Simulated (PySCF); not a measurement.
Isomers of C4H9ClOSi2, one GFN2-xTB conformer each. Single-point energies are computed at PBE0/pcSseg-1 (PySCF, gas phase, no added dispersion term), electronic only.

```
                    SMILES  GFN2-xTB relative energy (kcal/mol)
  C=C1[SiH2]O[Si@@]1(C)CCl                                 58.2
C/C=C1\[SiH2]O[Si@@]1(C)Cl                                 16.3
   C=C1[SiH2]OC[Si@]1(C)Cl                                 40.9
 C=C1C[Si@](C)(Cl)O[SiH2]1                                  0.0
  C=C1[SiH2]O[Si@@]1(Cl)CC                                 23.1
 C=C[Si@H](Cl)C(=C)O[SiH3]                                 45.7
```

Conformers: `[CH2:1]=[C:2]1[SiH2:3][O:4][Si@@:5]1([CH3:6])[CH2:7][Cl:8]` with O4–Si5–C7–Cl8 178°; `[CH2:1]=[C:2]1[SiH2:3][O:4][CH2:5][Si@:6]1([CH3:7])[Cl:8]` with C1–C2–Si3–O4 175°, C2–Si3–O4–C5 12°, Si3–O4–C5–Si6 -14°, O4–C5–Si6–C7 -113°; `[CH2:1]=[C:2]1[SiH2:3][O:4][Si@@:5]1([Cl:6])[CH2:7][CH3:8]` with O4–Si5–C7–C8 -177°; `[CH2:1]=[CH:2][Si@H:3]([Cl:4])[C:5](=[CH2:6])[O:7][SiH3:8]` with C1–C2–Si3–Cl4 -173°, C2–Si3–C5–C6 119°, Si3–C5–O7–Si8 176°.

Question: What does PBE0/pcSseg-1 give for the same structures?

Answer: 
```
                    SMILES  PBE0/pcSseg-1 E (Eh)  PBE0/pcSseg-1 (kcal/mol)  GFN2-xTB (kcal/mol)  point group
 C=C1C[Si@](C)(Cl)O[SiH2]1           -1271.65075                       0.0                  0.0           C1
C/C=C1\[SiH2]O[Si@@]1(C)Cl           -1271.63558                       9.5                 16.3           C1
  C=C1[SiH2]O[Si@@]1(Cl)CC           -1271.62291                      17.5                 23.1           C1
   C=C1[SiH2]OC[Si@]1(C)Cl           -1271.58938                      38.5                 40.9           C1
  C=C1[SiH2]O[Si@@]1(C)CCl           -1271.57621                      46.8                 58.2           C1
 C=C[Si@H](Cl)C(=C)O[SiH3]           -1271.53850                      70.4                 45.7           C1
```

Both levels put the same isomer lowest; measured from each level's own lowest isomer, the values differ by up to 24.7 kcal/mol (C=C[Si@H](Cl)C(=C)O[SiH3]: 45.7 against 70.4). 

Question: Which frontier levels, dipoles and rotational constants go with these structures?

Answer: 
| SMILES | HOMO (eV, PBE0/pcSseg-1) | LUMO (eV) | dipole (D) | A, B, C (MHz) |
| --- | --- | --- | --- | --- |
| C=C1C[Si@](C)(Cl)O[SiH2]1 | -7.68 | -0.60 | 2.48 | 1871, 831.4, 800.1 |
| C/C=C1\[SiH2]O[Si@@]1(C)Cl | -7.69 | -0.80 | 3.27 | 1621, 839.1, 748.3 |
| C=C1[SiH2]O[Si@@]1(Cl)CC | -7.66 | -1.03 | 2.64 | 1553, 919.7, 833.0 |
| C=C1[SiH2]OC[Si@]1(C)Cl | -7.54 | -1.22 | 1.91 | 1652, 910.7, 814.7 |
| C=C1[SiH2]O[Si@@]1(C)CCl | -7.61 | -0.91 | 1.39 | 1893, 769.4, 697.3 |
| C=C[Si@H](Cl)C(=C)O[SiH3] | -7.25 | -0.76 | 2.01 | 1772, 714.5, 537.3 |

Timing: 6 timed runs behind this (PBE0/pcSseg-1 NMR shielding; inputs of 17 atoms) needed 39 to 59 s of wall time each (median 48 s), on one thread of Arm Neoverse V1 or Intel Xeon. The hosts were shared with other jobs.
